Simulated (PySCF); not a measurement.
The aim was a calculation of P, quartet with HF/def2-TZVP in PySCF, allowing for spin polarisation of the filled shells.

Input for PySCF:
```python
from pyscf import gto, scf

mol = gto.Mole()
mol.atom = '''
    P     0.00000000    0.00000000    0.00000000
'''
mol.basis = 'def2-tzvp'
mol.spin = 3
mol.verbose = 4
mol.build()

mf = scf.RHF(mol)
mf.kernel()
```

Output, abridged:

```
PySCF version 2.14.0

[INPUT] verbose = 4
[INPUT] num. atoms = 1
[INPUT] num. electrons = 15
[INPUT] charge = 0
[INPUT] spin (= nelec alpha-beta = 2S) = 3
[INPUT] symmetry False subgroup None
[INPUT] Mole.unit = angstrom
[INPUT] Symbol           X                Y                Z      unit          X                Y                Z       unit  Magmom
[INPUT]  1 P      0.000000000000   0.000000000000   0.000000000000 AA    0.000000000000   0.000000000000   0.000000000000 Bohr   0.0

nuclear repulsion = 0
number of shells = 13
number of NR pGTOs = 63
number of NR cGTOs = 37
basis = def2-tzvp
ecp = {}

******** <class 'pyscf.scf.rohf.ROHF'> ********
method = ROHF
initial guess = minao
damping factor = 0
level_shift factor = 0
DIIS = <class 'pyscf.scf.diis.CDIIS'>
diis_start_cycle = 1
diis_space = 8
diis_damp = 0
SCF conv_tol = 1e-09
SCF conv_tol_grad = None
SCF max_cycles = 50
direct_scf = True
direct_scf_tol = 1e-13
num. doubly occ = 6  num. singly occ = 3
Set gradient conv threshold to 3.16228e-05
init E= -340.342463808972
  HOMO = -0.157652702857647  LUMO = 0.369493102090122  gap/eV = 14.34437
cycle= 1 E= -340.693664978278  delta_E= -0.351  |g|= 0.128  |ddm|= 0.692
  HOMO = -0.202050926120913  LUMO = 0.35567366040575  gap/eV = 15.17646
cycle= 2 E= -340.709091449153  delta_E= -0.0154  |g|= 0.0571  |ddm|= 0.329
  HOMO = -0.16468147343258  LUMO = 0.362536647701185  gap/eV = 14.34634
cycle= 3 E= -340.709597386393  delta_E= -0.000506  |g|= 0.0087  |ddm|= 0.0492
  HOMO = -0.156556164636838  LUMO = 0.363838561075522  gap/eV = 14.16066
cycle= 4 E= -340.709628807365  delta_E= -3.14e-05  |g|= 0.00175  |ddm|= 0.0187
  HOMO = -0.156571084083404  LUMO = 0.363702721905193  gap/eV = 14.15737
cycle= 5 E= -340.709630644778  delta_E= -1.84e-06  |g|= 0.00015  |ddm|= 0.00524
  HOMO = -0.156569641158214  LUMO = 0.363685883766654  gap/eV = 14.15687
cycle= 6 E= -340.709630650826  delta_E= -6.05e-09  |g|= 2.13e-06  |ddm|= 0.000307
  HOMO = -0.156570743443158  LUMO = 0.363686780695936  gap/eV = 14.15693
cycle= 7 E= -340.709630650829  delta_E= -2.9e-12  |g|= 1.24e-07  |ddm|= 4.7e-06
  HOMO = -0.156570682643954  LUMO = 0.363686727411797  gap/eV = 14.15693
Extra cycle  E= -340.709630650829  delta_E= -5.68e-14  |g|= 5.2e-08  |ddm|= 4.36e-07
converged SCF energy = -340.709630650829
```

Task: Find the mistake and give the fix.

Result: A restricted method was typed for an open shell. The run ends without an error, but with the result of another method (restricted open-shell): -340.70963 Eh against -340.70986 Eh for the correct input (0.146 kcal/mol). Mend: use the unrestricted one.
```diff
-mf = scf.RHF(mol)
+mf = scf.UHF(mol)
 mf.kernel()
```
